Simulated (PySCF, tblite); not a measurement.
Isomers of C5H3FNO (doublet state), one GFN2-xTB conformer each. Single-point energies are computed at B3LYP/pcH-1 (PySCF, gas phase, no added dispersion term), electronic only. GFN2-xTB treats the open shell by occupation alone, and not every SCF solution was tested for stability.

| SMILES | GFN2-xTB relative energy (kcal/mol) |
| --- | --- |
| N#CC1=C(F)OC[CH]1 | 2.7 |
| [H]/N=[C]/c1ccc(F)o1 | 0.0 |

Conformers: `[H]/[N:1]=[C:2]/[c:3]1[cH:4][cH:5][c:6]([F:7])[o:8]1` (doublet state) with N1–C2–C3–C4 84°.

Question: What does B3LYP/pcH-1 give for the same structures?

Answer: 
| SMILES | B3LYP/pcH-1 E (Eh) | B3LYP/pcH-1 (kcal/mol) | GFN2-xTB (kcal/mol) | point group |
| --- | --- | --- | --- | --- |
| N#CC1=C(F)OC[CH]1 | -422.07985 | 0.0 | 2.7 | Cs |
| [H]/N=[C]/c1ccc(F)o1 | -422.05544 | 15.3 | 0.0 | C1 |

GFN2-xTB puts [H]/N=[C]/c1ccc(F)o1 lowest instead. As drawn, the higher has an N–H bond, which the lower lacks.

Question: What happens when harmonic zero-point energies from GFN2-xTB frequencies are added?

Answer: 
| SMILES | ZPE (kcal/mol) | electronic (kcal/mol) | with ZPE (kcal/mol) |
| --- | --- | --- | --- |
| N#CC1=C(F)OC[CH]1 | 42.6 | 0.0 | 0.0 |
| [H]/N=[C]/c1ccc(F)o1 | 42.5 | 15.3 | 15.2 |

The zero-point energies span 0.1 kcal/mol. The order is unchanged.

Wall-clock times with 11 atoms in the input: PySCF (2 runs), 52 to 56 s each. They ran on one thread of Arm Neoverse V1. The hosts were shared with other jobs.
